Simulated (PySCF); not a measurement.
Al₂F₆, singlet, at a GFN2-xTB geometry (such geometries of metal compounds can be far from the true shape).

The PySCF input:
```python
from pyscf import gto, scf, cc

mol = gto.M(
    atom='''
Al    1.353666    0.005266    0.007435
Al   -1.353666   -0.005266   -0.007435
F    -0.004636    1.173838    0.012601
F     2.028969   -0.007899    1.482192
F     2.045004    0.023748   -1.459817
F     0.004636   -1.173838   -0.012601
F    -2.045004   -0.023748    1.459817
F    -2.028969    0.007899   -1.482192
''',
    basis='sto-3g',
    charge=0,
    spin=0,
    verbose=4,
    cart=True,
)

mf = scf.RHF(mol)
mf.kernel()

mycc = cc.CCSD(mf)
mycc.kernel()
print('E(CCSD) = %.10f' % mycc.e_tot)
```

**Question.** Estimate the coupled-cluster correlation energy (without the perturbative part) that PySCF with CCSD/STO-3G returns for this input.

**Answer.** -0.1687 Eh

**Question.** Predict the SCF-reference Mulliken (on the basis functions themselves) charges in atom order from CCSD/STO-3G.

**Answer.** Al1 1.15, Al2 1.15, F3 -0.37, F4 -0.39, F5 -0.39, F6 -0.37, F7 -0.39, F8 -0.39
